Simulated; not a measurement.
One change: `CC(C)[O][Sn][F]` becomes `CC(C)O[SiH](F)Cl`.

PBE0-D4/def2-TZVP geometries, multiplicity 1. Each molecule was computed in one conformer, which needn't be the lowest.

Elements past krypton have def2 core potentials.

| property | `CC(C)[O][Sn][F]` |
| --- | --- |
| size of the dipole moment (B3LYP/def2-TZVPP) / D | 1.67 |
| LUMO energy (ωB97M-V/def2-TZVPP) / eV | -0.53 |
| size of the dipole moment (PBE/def2-TZVPP) / D | 1.46 |
| HOMO–LUMO gap (PBE0/def2-TZVPP) / eV | 5.40 |
| HOMO energy (PBE0/def2-TZVPP) / eV | -7.65 |
| LUMO energy (B3LYP/def2-TZVPP) / eV | -2.49 |

Problem. Give the same properties after the change, and the shifts. (Estimate.)

Solution. The calculation gave: 
```csv
property,`CC(C)O[SiH](F)Cl`,shift
size of the dipole moment (B3LYP/def2-TZVPP) / D,1.81,0.14
LUMO energy (ωB97M-V/def2-TZVPP) / eV,2.54,3.07
size of the dipole moment (PBE/def2-TZVPP) / D,1.79,0.33
HOMO–LUMO gap (PBE0/def2-TZVPP) / eV,9.85,4.45
HOMO energy (PBE0/def2-TZVPP) / eV,-8.83,-1.18
LUMO energy (B3LYP/def2-TZVPP) / eV,0.70,3.19
```

With PBE0 the HOMO falls by 1.18 eV and the LUMO rises by 3.26 eV, so the gap widens by about 4.44 eV. PBE moves the HOMO by -0.99 eV and ωB97M-V by -1.30 eV. Dipoles are sizes alone; their direction can turn.

B3LYP here is the variant with VWN-RPA as its local correlation; programs differ in this.

Positive LUMOs are unbound, so they and the gaps depend on the basis.

Wall-clock times of runs on species here (13 to 15 atoms): PBE0-D4/def2-TZVPP single point (2 runs), 2.9 to 8 s each; wB97M-V/def2-TZVPP single point (2 runs), 4.6 to 12 s each; PBE0-D4/def2-TZVP relaxation (2 runs), 34 s to 2.4 min each. They ran on one NVIDIA H100 GPU, with 2 threads of AMD EPYC 7R13. The hosts and some GPUs were shared with other jobs. The program was a development build.
